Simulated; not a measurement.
Isoelectronic series with 40 electrons, each ion in its NIST ground configuration. All-electron calculation, Dirac Kohn-Sham, PBEsol, spin-unpolarised, spherical densities, finite nucleus; open shells are shared between the two j in proportion to 2j + 1; Fermi nuclear charge, rms radius of each element as measured or else 0.836 A^(1/3) + 0.57 fm. Program: a radial shooting solver on a logarithmic mesh with Libxc functionals. Total energies (hartree) and mean radii <r> (bohr):

| ion | configuration | E (hartree) | 4d5/2 | 4d3/2 | 4p3/2 |
|---|---|---|---|---|---|
| Zr | [Kr] 4d2 5s2 | -3596.86566 | 2.310 | 2.281 | 1.379 |
| Rh5+ | [Kr] 4d4 | -4776.34280 | 1.258 | 1.249 | 1.047 |
| Sn10+ | [Kr] 4d4 | -6144.30076 | 0.9167 | 0.9096 | 0.8356 |
| Cs15+ | [Kr] 4d4 | -7704.9124 | 0.7345 | 0.7281 | 0.6980 |
| Nd20+ | [Kr] 4d4 | -9464.1139 | 0.6167 | 0.6106 | 0.6003 |
| Tb25+ | [Kr] 4d4 | -11429.1906 | 0.5330 | 0.5269 | 0.5270 |
| Yb30+ | [Kr] 4d4 | -13608.8930 | 0.4700 | 0.4638 | 0.4696 |
| Re35+ | [Kr] 4d4 | -16013.9522 | 0.4206 | 0.4143 | 0.4235 |
| Hg40+ | [Kr] 4d4 | -18657.0406 | 0.3808 | 0.3742 | 0.3854 |
| At45+ | [Kr] 4d4 | -21553.7192 | 0.3479 | 0.3411 | 0.3534 |
| Th50+ | [Kr] 4d4 | -24722.3362 | 0.3202 | 0.3132 | 0.3262 |
| Am55+ | [Kr] 4d4 | -28187.0289 | 0.2966 | 0.2893 | 0.3026 |

Run times: 12 timed runs behind this took 0.09 to 0.11 s of wall time each (median 0.1 s), on one thread (processor not recorded).
